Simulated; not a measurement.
The numbers below are computed, except where a source is named.
Problem. Numerical settings for the polonium ion Po+, [Hg] 6p3. Level of theory: Dirac Kohn-Sham, BLYP, spin-unpolarised, spherical densities, point nucleus; open shells fill j = l - 1/2 first (a radial shooting solver on a logarithmic mesh with Libxc functionals). The defaults (mesh step 0.008 in ln r, mesh end at 40 bohr or more with all orbitals vanishing there, Anderson mixing 0.5 over 9 steps, residual threshold near 1e-9 with the energy settled to 1e-9 hartree or 1e-11 of itself, here a cap of 66 iterations) give E = -22248.639 hartree and 6p3/2 at -11.733 eV in 14 iterations. Run on one thread of a shared host, so times are rough (Arm Neoverse V2): 0.18 s of CPU time, 0.18 s wall, 14 iterations on 2648 mesh points. One setting is changed at a time: mesh step in ln r 0.02; mesh step in ln r 0.05; mesh step in ln r 0.12; residual threshold 0.01; residual threshold 1e-05; mixing 2.5; linear mixing, mixing 0.05; linear mixing, mixing 0.5; mixing history 2; iteration cap 3. Which runs fail to converge, and which converge to a wrong energy?

Solution. Not converged within the cap: mesh step in ln r 0.12; linear mixing, mixing 0.05; iteration cap 3. No run marked as converged misses the energy by more than 1 mhartree.
